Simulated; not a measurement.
Results of a calculation; reference values are marked as such.
All-electron atom: Ga2+ in [Ar] 3d10 4s1. Level of theory: Dirac Kohn-Sham, PBE, spin-unpolarised, spherical densities, finite nucleus; Fermi nuclear charge, rms radius 3.9973 fm (a radial shooting solver on a logarithmic mesh with Libxc functionals).

Normalised radial functions P(r) = r R(r) (large component), r in bohr:

r	3p3/2	3d3/2
0.004821	0.0073	0.0000
0.007192	0.0157	0.0002
0.01082	0.0333	0.0005
0.01627	0.0689	0.0015
0.02446	0.1365	0.0045
0.03678	0.2538	0.0133
0.05531	0.4279	0.0373
0.08318	0.6185	0.0976
0.1241	0.6864	0.2264
0.1866	0.4100	0.4630
0.2806	-0.3066	0.7851
0.422	-1.0867	1.0541
0.6346	-1.2787	1.0747
0.9543	-0.8151	0.8203
1.435	-0.2831	0.4648
2.141	-0.0480	0.1852
3.22	-0.0027	0.0414
4.842	0.0000	0.0038
7.281	0.0000	0.0001

3p3/2: eigenvalue -117.98 eV, 1 radial node at r = 0.241 bohr, <r> = 0.683 bohr, 90 % of the charge inside 1.05 bohr. 3d3/2: eigenvalue -39.633 eV, 0 radial nodes, <r> = 0.795 bohr, 90 % of the charge inside 1.36 bohr.

Cost: the calculation behind this took 0.07 s (wall time) on one thread (processor not recorded).
